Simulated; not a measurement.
Results of a calculation; reference values are marked as such.
Co+, configuration [Ar] 3d8 (the NIST ground configuration).

Code: a radial shooting solver on a logarithmic mesh with Libxc functionals. Model: scalar-relativistic Kohn-Sham, LDA (Slater exchange, Perdew-Wang correlation), spin-polarised, spherical densities, finite nucleus; open shells are filled with parallel spins first; Fermi nuclear charge, rms radius 3.7875 fm.

Energy parts (eV):
| part | energy |
|---|---|
| total | -37839.006 |
| kinetic | 38309.758 |
| electron-nucleus | -90624.433 |
| Hartree | 16026.634 |
| exchange-correlation | -1550.965 |

Orbitals (lengths in bohr, moments of r in powers of bohr; r(90%) holds 90 % of the orbital's charge):
orbital	occ.	eigenvalue (eV)	<r>	<1/r>	r(90%)	<r^2>
1s up	1	-7579.914	0.05628	26.99	0.101	0.004260
1s down	1	-7579.905	0.05628	26.99	0.101	0.004260
2s up	1	-899.9591	0.2561	5.800	0.397	0.07742
2s down	1	-898.9467	0.2559	5.804	0.397	0.07732
2p up	3	-772.2942	0.2253	5.700	0.369	0.06235
2p down	3	-771.5141	0.2251	5.703	0.369	0.06224
3s up	1	-106.0509	0.7788	1.824	1.17	0.7019
3s down	1	-104.0434	0.7802	1.821	1.17	0.7047
3p up	3	-69.8324	0.8235	1.678	1.28	0.8032
3p down	3	-67.8776	0.8262	1.673	1.28	0.8091
3d up	5	-13.3108	1.119	1.244	2.00	1.704
3d down	3	-11.6218	1.165	1.215	2.11	1.880
4s up	0	-11.6272	2.688	0.4821	4.03	8.296
4s down	0	-11.1376	2.748	0.4705	4.13	8.675
4p up	0	-6.5834	3.473	0.3687	5.30	13.99
4p down	0	-6.3103	3.572	0.3571	5.45	14.80

The highest occupied level is 3d down at -11.622 eV. The configuration is held as typed, so some empty levels lie below it. For comparison, the ionisation energy in NIST's Atomic Spectra Database is 17.084 eV (measured). In exact Kohn-Sham theory the highest level is minus the ionisation energy, but local and semilocal functionals leave it too shallow, through self-interaction and a potential that decays too fast; potentials with the right tail come closer. Summed over all electrons, <r^2> = 20.94 bohr^2, which gives a Langevin (diamagnetic) susceptibility term of -16.6 x 10^-6 cm^3/mol.

Run on one thread of a shared host, so times are rough (Arm Neoverse N1): 0.21 s of CPU time, 0.21 s wall, 17 iterations on 2259 mesh points.
